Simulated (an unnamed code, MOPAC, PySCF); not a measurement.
adamantane-like cage (HGe)3(tert-butylGe)O6, neutral singlet in the gas phase. The geometry has C3v symmetry (within 0.05 Å) and had no frequency check at the DFT level, so a distortion to lower symmetry isn't ruled out.

Cartesian coordinates (Å):
```xyz
26

Ge    -0.0939    -0.0933    -0.0939
Ge    -0.1102    -2.1288    -2.3536
Ge    -2.3556    -0.1117    -2.1272
Ge    -2.1272    -2.3551    -0.1082
O      0.8255    -1.0679    -1.2809
O     -1.2818     0.8251    -1.0683
O     -1.0675    -1.2804     0.8266
O     -3.1764    -1.2865    -1.0708
O     -1.0718    -3.1771    -1.2831
O     -1.2860    -1.0744    -3.1755
H      0.7540    -2.9141    -3.3239
H     -3.3267     0.7516    -2.9125
H     -2.9116    -3.3254     0.7569
C      1.0257     1.0266     1.0249
C      1.7911     1.9817     0.1080
C      1.9812     0.1100     1.7901
C      0.1095     1.7922     1.9803
H      2.4409     2.6366     0.7136
H      2.4304     1.4366    -0.6034
H      1.1088     2.6241    -0.4697
H      2.6234    -0.4678     1.1077
H      1.4365    -0.6013     2.4298
H      2.6364     0.7158     2.4395
H     -0.4683     1.1100     2.6228
H     -0.6018     2.4319     1.4356
H      0.7155     2.4416     2.6352
```
Charge 0, spin multiplicity 1.

All levels are single points at this geometry (PBE0-D3(BJ)/def2-SVP); Pople sets use spherical d functions. Orbital energies aren't observables, and empty levels follow the basis.

```
level                                HOMO (eV)  LUMO (eV)  gap (eV)  dipole (D)  vertical IE, Delta-SCF (eV)
-----------------------------------  ---------  ---------  --------  ----------  ---------------------------
B3LYP-D3(BJ)/def2-SVP in unnamed         -7.98      -0.28      7.71        1.54                            –
CAM-B3LYP-D3(BJ)/def2-SVP in unnamed     -9.51       1.07     10.58        1.47                            –
PBE-D3(BJ)/def2-SVP in unnamed           -6.86      -0.98      5.88        1.61                            –
HF/STO-3G in PySCF                       -7.70       8.88     16.58        0.53                            –
AM1 in MOPAC                            -10.07      -0.40      9.67        0.32                            –
PM3 in MOPAC                             -9.46       0.29      9.75        0.68                            –
PM6 in MOPAC                             -9.88       0.33     10.21        1.32                            –
PM7 in MOPAC                             -8.85       0.47      9.32        1.49                            –
```

The unnamed code is a program for electronic structure.
